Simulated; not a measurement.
The bohrium ion Bh2+, 105 electrons, occupied as [Rn] 5f14 6d4.25 7s0.75 (fractional occupations, a model configuration).

Calculated with a radial shooting solver on a logarithmic mesh with Libxc functionals: Dirac Kohn-Sham, PBE, spin-unpolarised, spherical densities, finite nucleus; open shells fill j = l - 1/2 first; Fermi nuclear charge, rms radius 5.97 fm (estimated from 0.836 A^(1/3) + 0.57 fm).

Energy parts (eV):
total: -1137212.86
kinetic: 1547278.59
electron-nucleus: -3077346.61
Hartree: 410275.99
exchange-correlation: -17420.84

Orbitals (lengths in bohr, moments of r in powers of bohr):
orbital  occ.  eigenvalue (eV)      <r>       <r^4>
1s1/2       2        -169264.0  0.01070   8.338e-08
2s1/2       2        -33650.12  0.04394  0.00001033
2p1/2       2        -32709.96  0.03454   5.528e-06
2p3/2       4        -24319.52  0.04705  0.00001446
3s1/2       2        -8903.792   0.1157   0.0003693
3p1/2       2        -8451.662   0.1074   0.0003015
3p3/2       4        -6444.536   0.1297   0.0006033
3d3/2       4        -5735.527   0.1108   0.0003669
3d5/2       6        -5373.225   0.1171   0.0004401
4s1/2       2        -2481.882   0.2487    0.007020
4p1/2       2        -2264.576   0.2446    0.006841
4p3/2       4        -1703.539   0.2859     0.01249
4d3/2       4        -1363.657   0.2780     0.01207
4d5/2       6        -1268.786   0.2894     0.01403
4f5/2       6        -821.5164   0.2696     0.01203
4f7/2       8        -794.1703   0.2749     0.01291
5s1/2       2        -620.7435   0.4974      0.1067
5p1/2       2        -526.5339   0.5080      0.1190
5p3/2       4        -372.3822   0.5919      0.2191
5d3/2       4        -234.9020   0.6345      0.3089
5d5/2       6        -212.5697   0.6613      0.3651
5f5/2       6         -55.1510   0.8215       1.146
5f7/2       8         -51.0676   0.8437       1.292
6s1/2       2        -113.9261    1.056       2.200
6p1/2       2         -82.8394    1.147       3.178
6p3/2       4         -55.1726    1.398       7.132
6d3/2       4         -21.9143    1.929       30.63
6d5/2    0.25         -19.9867    2.054       39.43
7s1/2    0.75         -22.2320    2.607       83.63

The highest occupied level is 6d5/2 at -19.987 eV. The electron density at the nucleus is 2.244e+07 e/bohr^3. Summed over all electrons, <r^2> = 60.38 bohr^2, which gives a Langevin (diamagnetic) susceptibility term of -47.8 x 10^-6 cm^3/mol.

Run on one thread of a shared host, so times are rough (Arm Neoverse N1): 0.28 s of CPU time, 0.29 s wall, 15 iterations on 2338 mesh points.
